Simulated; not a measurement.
The numbers below are computed, except where a source is named.
Species: As3+. Configuration: [Ar] 3d10 4s1.5 5s0.5 (fractional occupations, a model configuration).

Level of theory: non-relativistic Kohn-Sham, r2SCAN, spin-unpolarised, spherical densities, point nucleus; meta-GGA in the generalised Kohn-Sham scheme (a radial shooting solver on a logarithmic mesh with Libxc functionals).

Energy parts (eV):
part                       energy
total                  -60769.633
kinetic                 60733.776
electron-nucleus      -144250.973
Hartree                 24977.081
exchange-correlation    -2229.517

Orbitals (lengths in bohr, moments of r in powers of bohr; r(90%) holds 90 % of the orbital's charge):
orbital,occ.,eigenvalue (eV),r(90%),<r>
1s,2,-11610.02,0.0826,0.04639
2s,2,-1497.912,0.319,0.2064
2p,6,-1341.516,0.291,0.1788
3s,2,-227.4249,0.906,0.6076
3p,6,-173.9273,0.950,0.6204
3d,10,-80.5721,1.11,0.6663
4s,1.5,-46.0274,2.54,1.745
4p,0,-34.4855,2.94,1.994
4d,0,-18.9649,4.34,2.881
5s,0.5,-18.4332,5.48,3.914
4f,0,-9.4366,6.16,4.262

The highest occupied level is 5s at -18.433 eV. The configuration is held as typed, so some empty levels lie below it. Summed over all electrons, <r^2> = 23.12 bohr^2, which gives a Langevin (diamagnetic) susceptibility term of -18.3 x 10^-6 cm^3/mol.

The run behind this took 0.14 s (wall time) on one thread (processor not recorded).
